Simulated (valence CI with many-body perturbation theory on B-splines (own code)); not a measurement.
# Forbidden lines of At XLVI

Method: relativistic CI+MBPT: four valence electrons over a frozen Dirac-Fock core [Kr], radial functions for each j: 9 s, 9 p, 10 d, 8 f, 5 g, 3 h, 1 i, with the one-electron correlation potential Σ1, the two-electron term Σ2, the three-electron term Σ3, Breit, model QED; selected CI, second order for the rest (own B-spline code, finite nucleus).

The last digits are not significant, and no measured levels were compared; by estimate large intervals hold to a few tenths of a per cent, small ones and those within an open d or f shell to about a per cent. The list stops below the first excitations out of the core. Only levels of the ground parity were solved; by the run's estimate the other parity begins above the list, which can be wrong where configurations are misplaced.

Lines 1 to 50 of 109 in falling wavelength, among levels below 1292500 cm⁻¹, chosen from the decays that carry over 1 % of a level's rate. Wavelengths and rates use the calculated energies. Weak lines are less certain than strong ones. Lines between different terms over intervals too small for the method are left out, as are lines whose strength nearly cancels. The highest levels of a list are the least certain. Branching is blank where the lifetime is uncertain.

Levels are named by their leading jj configuration (3d3/2^4 stands for four electrons in 3d with j = 3/2), which in mixed levels can hold well under half, so a name can repeat and another be missing. Letters in brackets count levels of one name in rising energy.

```csv
λ vac (nm),Upper,Lower,Type,A (s⁻¹),Branch %
829.7,(4d3/2^3 4d5/2) J=3,(4d3/2^3 4d5/2) J=2,M1,1.90e+01,19.7
716.4,(4d3/2^2 4d5/2^2) J=6,(4d3/2^2 4d5/2^2) J=5,M1,1.86e+01,17.8
463.4,(4d3/2^3 4d5/2) J=3,(4d3/2^3 4d5/2) J=4,M1,7.73e+01,80.2
171.3,(4d3/2^3 4d5/2) J=2,(4d3/2^3 4d5/2) J=1,M1,2.66e+03,85.2
154.1,(4d3/2^2 4d5/2^2) J=2 [d],(4d3/2^2 4d5/2^2) J=2 [c],M1,2.20e+03,6.0
137.0,(4d3/2^2 4d5/2^2) J=2 [b],(4d3/2^2 4d5/2^2) J=2 [a],M1,1.82e+03,1.2
88.94,(4d3/2^2 4d5/2^2) J=2 [d],(4d3/2^2 4d5/2^2) J=2 [b],M1,1.34e+03,3.6
79.54,(4d3/2^2 4d5/2^2) J=4 [c],(4d3/2^2 4d5/2^2) J=4 [a],M1,3.19e+03,2.0
74.56,(4d3/2^2 4d5/2^2) J=2 [d],(4d3/2^2 4d5/2^2) J=1,M1,5.82e+02,1.6
59.60,(4d3/2^2 4d5/2^2) J=2 [d],(4d3/2^2 4d5/2^2) J=3 [a],M1,2.37e+03,6.4
53.60,(4d3/2 4d5/2^3) J=3 [a],(4d3/2^2 4d5/2^2) J=4 [c],M1,1.42e+04,1.2
51.54,(4d3/2 4d5/2^3) J=1 [b],(4d3/2^2 4d5/2^2) J=0 [b],M1,5.21e+04,6.3
51.35,(4d3/2 4d5/2^3) J=2 [a],(4d3/2^2 4d5/2^2) J=2 [d],M1,1.17e+04,1.3
51.07,(4d3/2^2 4d5/2^2) J=0 [b],(4d3/2^2 4d5/2^2) J=1,M1,4.03e+04,20.9
49.33,(4d3/2 4d5/2^3) J=3 [b],(4d3/2^2 4d5/2^2) J=2 [d],M1,1.82e+04,2.6
44.38,(4d5/2^4) J=4,(4d3/2 4d5/2^3) J=3 [c],M1,2.05e+04,1.4
42.03,(4d3/2^2 4d5/2^2) J=2 [a],(4d3/2^3 4d5/2) J=3,M1,1.23e+04,1.4
40.08,(4d3/2 4d5/2^3) J=3 [b],(4d3/2^2 4d5/2^2) J=4 [c],M1,7.30e+03,1.1
40.00,(4d3/2^2 4d5/2^2) J=2 [a],(4d3/2^3 4d5/2) J=2,M1,1.39e+05,16.2
39.87,(4d3/2^2 4d5/2^2) J=4 [a],(4d3/2^3 4d5/2) J=3,M1,5.33e+04,10.6
39.65,(4d3/2 4d5/2^3) J=3 [a],(4d3/2^2 4d5/2^2) J=2 [b],M1,1.71e+04,1.5
39.13,(4d3/2^2 4d5/2^2) J=3 [a],(4d3/2^3 4d5/2) J=3,M1,2.89e+05,58.2
39.11,(4d3/2 4d5/2^3) J=1 [b],(4d3/2^2 4d5/2^2) J=2 [d],M1,1.51e+05,18.2
38.89,(4d3/2 4d5/2^3) J=3 [c],(4d3/2^2 4d5/2^2) J=2 [d],M1,5.10e+04,8.7
38.89,(4d3/2 4d5/2^3) J=3 [a],(4d3/2^2 4d5/2^2) J=4 [b],M1,4.37e+04,3.7
38.51,(4d3/2 4d5/2^3) J=2 [a],(4d3/2^2 4d5/2^2) J=2 [c],M1,3.58e+04,3.9
38.37,(4d5/2^4) J=2,(4d3/2 4d5/2^3) J=3 [c],M1,7.44e+04,4.9
37.37,(4d3/2 4d5/2^3) J=3 [b],(4d3/2^2 4d5/2^2) J=2 [c],M1,1.26e+04,1.8
37.37,(4d3/2^2 4d5/2^2) J=3 [a],(4d3/2^3 4d5/2) J=2,M1,2.06e+05,41.4
36.88,(4d3/2 4d5/2^3) J=1 [a],(4d3/2^2 4d5/2^2) J=2 [b],M1,4.60e+04,3.2
36.71,(4d3/2^2 4d5/2^2) J=4 [a],(4d3/2^3 4d5/2) J=4,M1,4.50e+05,89.4
36.61,(4d3/2 4d5/2^3) J=2 [b],(4d3/2^2 4d5/2^2) J=2 [d],M1,2.77e+04,4.6
36.56,(4d3/2^3 4d5/2) J=1,(4d3/2^4) J=0,M1,4.97e+05,100.0
35.75,(4d5/2^4) J=4,(4d3/2 4d5/2^3) J=3 [b],M1,6.65e+04,4.5
35.28,(4d3/2 4d5/2^3) J=5,(4d3/2^2 4d5/2^2) J=4 [b],M1,2.15e+05,36.6
34.93,(4d3/2 4d5/2^3) J=4 [a],(4d3/2^2 4d5/2^2) J=5,M1,4.75e+04,4.5
34.15,(4d3/2 4d5/2^3) J=1 [a],(4d3/2^2 4d5/2^2) J=1,M1,2.76e+05,18.9
33.94,(4d3/2^2 4d5/2^2) J=5,(4d3/2^3 4d5/2) J=4,M1,2.49e+05,99.9
33.19,(4d3/2^2 4d5/2^2) J=1,(4d3/2^3 4d5/2) J=2,M1,4.76e+05,99.0
33.19,(4d3/2^2 4d5/2^2) J=3 [b],(4d3/2^3 4d5/2) J=3,M1,6.92e+04,20.9
33.07,(4d3/2 4d5/2^3) J=5,(4d3/2^2 4d5/2^2) J=6,M1,1.13e+05,19.2
32.91,(4d3/2 4d5/2^3) J=4 [a],(4d3/2^2 4d5/2^2) J=3 [a],M1,2.46e+05,23.3
32.91,(4d3/2 4d5/2^3) J=3 [c],(4d3/2^2 4d5/2^2) J=4 [c],M1,2.73e+05,46.4
32.68,(4d3/2^2 4d5/2^2) J=4 [b],(4d3/2^3 4d5/2) J=3,M1,9.93e+04,
32.61,(4d3/2 4d5/2^3) J=6,(4d3/2^2 4d5/2^2) J=6,M1,2.24e+05,45.7
32.55,(4d3/2 4d5/2^3) J=2 [a],(4d3/2^2 4d5/2^2) J=2 [b],M1,2.40e+05,25.9
32.51,(4d3/2 4d5/2^3) J=3 [a],(4d3/2^2 4d5/2^2) J=3 [a],M1,4.08e+05,34.7
32.51,(4d3/2^2 4d5/2^2) J=0 [a],(4d3/2^3 4d5/2) J=1,M1,1.18e+06,100.0
32.43,(4d3/2^2 4d5/2^2) J=2 [a],(4d3/2^3 4d5/2) J=1,M1,7.04e+05,82.3
32.43,(4d3/2 4d5/2^3) J=4 [b],(4d3/2^2 4d5/2^2) J=4 [c],M1,1.74e+05,26.6
```

The calculation behind this took 1.9 min on one thread of Arm Neoverse V2. The host was shared with other jobs.
